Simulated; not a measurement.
Th, 90 electrons, occupied as [Rn] 6d1 7s2 5f1 (not the ground configuration).

Method: non-relativistic Kohn-Sham, r2SCAN, spin-unpolarised, spherical densities, point nucleus; meta-GGA in the generalised Kohn-Sham scheme; relativity is left out, which matters for an element this heavy; computed with a radial shooting solver on a logarithmic mesh with Libxc functionals.

Energy parts (eV):
part                       energy
total                  -662987.09
kinetic                 662850.13
electron-nucleus      -1572849.25
Hartree                 258452.81
exchange-correlation    -11440.77

Orbitals (lengths in bohr, moments of r in powers of bohr; r(90%) holds 90 % of the orbital's charge):
| orbital | occ. | eigenvalue (eV) | r(90%) | <r^4> | <r^2> | <r> |
|---|---|---|---|---|---|---|
| 1s | 2 | -96056.42 | 0.0299 | 3.587e-07 | 0.0003774 | 0.01681 |
| 2s | 2 | -16605.26 | 0.108 | 0.00005636 | 0.005805 | 0.07039 |
| 2p | 6 | -16044.92 | 0.0957 | 0.00003501 | 0.004267 | 0.05939 |
| 3s | 2 | -4157.639 | 0.256 | 0.001826 | 0.03509 | 0.1755 |
| 3p | 6 | -3885.814 | 0.248 | 0.001590 | 0.03207 | 0.1666 |
| 3d | 10 | -3378.861 | 0.223 | 0.001023 | 0.02435 | 0.1446 |
| 4s | 2 | -1038.570 | 0.535 | 0.03586 | 0.1588 | 0.3758 |
| 4p | 6 | -913.4907 | 0.541 | 0.03721 | 0.1601 | 0.3760 |
| 4d | 10 | -681.2363 | 0.552 | 0.03956 | 0.1605 | 0.3738 |
| 4f | 14 | -362.0045 | 0.563 | 0.04295 | 0.1550 | 0.3639 |
| 5s | 2 | -225.3516 | 1.11 | 0.6677 | 0.6906 | 0.7869 |
| 5p | 6 | -177.8622 | 1.17 | 0.8232 | 0.7594 | 0.8233 |
| 5d | 10 | -95.6438 | 1.35 | 1.431 | 0.9718 | 0.9255 |
| 6s | 2 | -34.8279 | 2.51 | 17.38 | 3.481 | 1.767 |
| 6p | 6 | -21.7110 | 2.85 | 29.17 | 4.420 | 1.984 |
| 5f | 1 | -6.8233 | 2.34 | 15.17 | 2.609 | 1.456 |
| 6d | 1 | -3.6690 | 4.83 | 238.4 | 11.25 | 3.081 |
| 7s | 2 | -3.4300 | 7.06 | 1065 | 26.71 | 4.883 |

The highest occupied level is 7s at -3.430 eV. The electron density at the nucleus is 5.257e+05 e/bohr^3. The density falls to 0.001 e/bohr^3 at r = 5.72 bohr.

Timing: the calculation behind this needed 0.18 s of wall time on one thread (processor not recorded).
